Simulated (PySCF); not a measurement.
Molfile (atoms numbered from 1):
```
CH9FOSi3
     RDKit          3D

 15 14  0  0  0  0  0  0  0  0999 V2000
   -1.5047   -0.0813   -1.3294 F   0  0  0  0  0  0  0  0  0  0  0  0
   -2.1882    0.6216   -0.3469 C   0  0  0  0  0  0  0  0  0  0  0  0
   -0.9156    1.2675    0.8987 Si  0  0  0  0  0  4  0  0  0  0  0  0
   -0.0354   -0.0279    1.4361 O   0  0  0  0  0  0  0  0  0  0  0  0
    0.8486   -1.2924    0.7913 Si  0  0  0  0  0  4  0  0  0  0  0  0
    2.1389   -0.5663   -1.0326 Si  0  0  0  0  0  4  0  0  0  0  0  0
   -2.7700    1.4319   -0.8211 H   0  0  0  0  0  0  0  0  0  0  0  0
   -2.9073   -0.0614    0.1397 H   0  0  0  0  0  0  0  0  0  0  0  0
   -1.6092    1.9099    2.0504 H   0  0  0  0  0  0  0  0  0  0  0  0
   -0.0186    2.2492    0.2179 H   0  0  0  0  0  0  0  0  0  0  0  0
   -0.0701   -2.3969    0.3778 H   0  0  0  0  0  0  0  0  0  0  0  0
    1.7400   -1.8088    1.8724 H   0  0  0  0  0  0  0  0  0  0  0  0
    1.2655   -0.0204   -2.1138 H   0  0  0  0  0  0  0  0  0  0  0  0
    2.9303   -1.7179   -1.5696 H   0  0  0  0  0  0  0  0  0  0  0  0
    3.0909    0.5015   -0.5931 H   0  0  0  0  0  0  0  0  0  0  0  0
  1  2  1  0
  2  3  1  0
  3  4  1  0
  4  5  1  0
  5  6  1  0
  2  7  1  0
  2  8  1  0
  3  9  1  0
  3 10  1  0
  5 11  1  0
  5 12  1  0
  6 13  1  0
  6 14  1  0
  6 15  1  0
M  END
```

Geometry: PBE0-D3(BJ)/def2-SVP; GIAO shifts from PySCF 2.14, gas phase, non-relativistic, averaged over equivalent atoms.

At BLYP/pcSseg-1 (168 basis functions, 24 s wall time on 1 thread of an Arm Neoverse V2, shared host):
```csv
atoms,δ (ppm)
F1,-310.2
C2,83.0
Si5,-20.9
Si3,-28.6
Si6,-111.5
O4,18.2
H11/H12,5.50
H9/H10,5.00
H7/H8,4.72
H13/H14/H15,3.49
```

References, each an isolated molecule treated in the same way: CFCl3 for 19F (σref 145.46); 13C (σref 175.31), 29Si (σref 323.46), 1H (σref 31.36) against TMS; 17O (σref 333.67) vs H2O.

Question: What do these become at BHandHLYP/pcSseg-1?

Answer: 
```
      atoms  δ at BHandHLYP/pcSseg-1  change
         F1                   -280.7   +29.5
         C2                     77.0    -6.0
        Si5                    -20.7    +0.2
        Si3                    -26.5    +2.1
        Si6                   -101.9    +9.6
         O4                      0.4   -17.8
    H11/H12                     5.07   -0.43
     H9/H10                     4.64   -0.36
      H7/H8                     4.45   -0.27
H13/H14/H15                     3.40   -0.09
```

δ = σ(ref) − σ, references computed at the same level: CFCl3 for 19F (σ = 204.31 ppm); TMS for 13C (σ = 183.98 ppm) and 29Si (σ = 358.43 ppm) and 1H (σ = 31.44 ppm); 17O (σ = 334.77 ppm) vs H2O.

The largest change is at F1 (fluorine on an sp3 carbon). Cost: 168 basis functions, 16 s wall time on 1 thread of an Arm Neoverse V2, shared host.

Unscaled 19F shifts against computed CFCl3 carry errors that often reach 10 to 50 ppm. Experimental scales use liquid or dissolved standards, which lie at an offset from isolated H2O (liquid H2O: subtract about 36 ppm).
